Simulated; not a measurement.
`N[SiH2][CH2][GeH3]` + H₂S → `N[SiH2]S` + `[CH3][GeH3]`  (ligand exchange at the Si–C bond)

Isolated molecules relaxed with PBE0-D4/def2-TZVP; ΔE leaves out vibrations. CBS: MP2 limit from def2 TZ/QZ plus the TZ coupled-cluster correction, frozen cores. This one scheme is used for every species. Functionals use def2-TZVPP. For Ge outer-core shells are correlated without core-valence functions, which leaves a few kJ/mol of doubt a bond. Scalar relativity is left out up to krypton. Each species was taken in one conformer, which may not be the lowest.

| level | ΔE (kJ/mol) |
| --- | --- |
| PBE-D4 | -62.1 |
| SCS-MP2/def2-TZVPP | -58.0 |

What does CCSD(T)/CBS give? (Best estimate.)

Computed: -57.4 kJ/mol. The listed levels differ from it by -4.7, -0.6 kJ/mol.

Largest T1 diagnostic among the species: 0.011.

In def2-TZVPP, CCSD(T) changes the Hartree–Fock value by +11.1 kJ/mol (the triples alone add +0.7 kJ/mol) and MP2 changes it by +8.5 kJ/mol. The D4 term adds +6.2 kJ/mol with B3LYP and +3.8 kJ/mol with PBE0; it sums over pairs of atoms, weighted by their polarisabilities, and B3LYP, whose exchange is more repulsive, gets the larger term.

B3LYP here is the variant with VWN-RPA as its local correlation; programs differ in this.

CCSD(T)/CBS has its own doubt, a few kJ/mol and more with outer-core shells, so smaller differences from it don't rank the levels.

Wall-clock times of runs on species here (3 to 13 atoms): PBE-D4/def2-TZVPP single point (4 runs), 0.2 to 2.6 s each on 2 to 4 threads; PBE0-D4/def2-TZVP vibrational analysis (3 runs), 2.9 to 84 s each on 2 threads. They ran on Arm Neoverse V1 or Arm Neoverse V2 (where recorded). Some hosts were shared with other jobs. The program was a development build.
